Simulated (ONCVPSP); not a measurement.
# Building the ONCV potential for Te (Z = 52) (LDA (Perdew-Zunger), scalar-relativistic).

Te (Z = 52), optimised norm-conserving Vanderbilt (ONCV), made with ONCVPSP 4.0.1 (LDA (Perdew-Zunger), scalar-relativistic). Core [Kr], reference 4d10 5s1 5p5. Waves: 5s: rc 1.40 bohr, ncon 4, nbas 7, qcut 5 1/bohr, 2 projectors, debl 2 Ha; 5p: rc 1.95 bohr, ncon 4, nbas 7, qcut 4.7 1/bohr, 3 projectors, debl 3.1 Ha; 4d: rc 1.25 bohr, ncon 5, nbas 9, qcut 11.5 1/bohr, 1 projector; f scattering state at 0.45 Ha: rc 1.75 bohr, ncon 5, nbas 10, qcut 6.6 1/bohr, 2 projectors, debl 1.7 Ha. Local part: polynomial inside 1.20 bohr (lpopt 5, dvloc0 0 Ha). Core correction: Teter function, fcfact 1.5, rcfact 1.55.

Question: Does this generation succeed?

Answer: No. ONCVPSP 4.0.1 stopped with "optimize: ERROR ps0norm > uunorm, code will stop": the continuity conditions at rc already need more norm inside rc than the all-electron wave has, so norm conservation cannot be met. It happened in the s channel.

Time and hardware: the ONCVPSP run behind this lasted 0.23 s of wall time on one thread (processor not recorded).
